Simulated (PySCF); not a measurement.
Cl₂Mn (SMILES [Cl][Mn][Cl]), sextet, at a GFN2-xTB geometry (such geometries of metal compounds can be far from the true shape).

Here is a job for PySCF.
```python
from pyscf import gto, scf, dft

mol = gto.Mole()
mol.atom = '''
    Mn    0.00000000    0.00000000    0.00000000
    Cl    0.00000000    0.00000000    1.97614452
    Cl   -0.00000000   -0.00000000   -1.97614452
'''
mol.basis = 'sto-3g'
mol.spin = 5
mol.verbose = 4
mol.build()

mf = dft.UKS(mol)
mf.xc = 'lda,vwn'
mf.kernel()
```

Task: What does this run give for the nuclear repulsion energy, Mulliken (on the basis functions themselves) charges in atom order, <S^2>, number of basis functions, dipole moment?

Result: 
```yaml
nuclear_repulsion_energy: 266.3098 Eh
Mulliken (on the basis functions themselves) charges in atom order: Mn1 0.71, Cl2 -0.35, Cl3 -0.35
"<S^2>": 8.762
number_of_basis_functions: 36
dipole_moment: 0.00 D
```

These values belong to the state on which the SCF converged, which isn't shown to be the lowest.
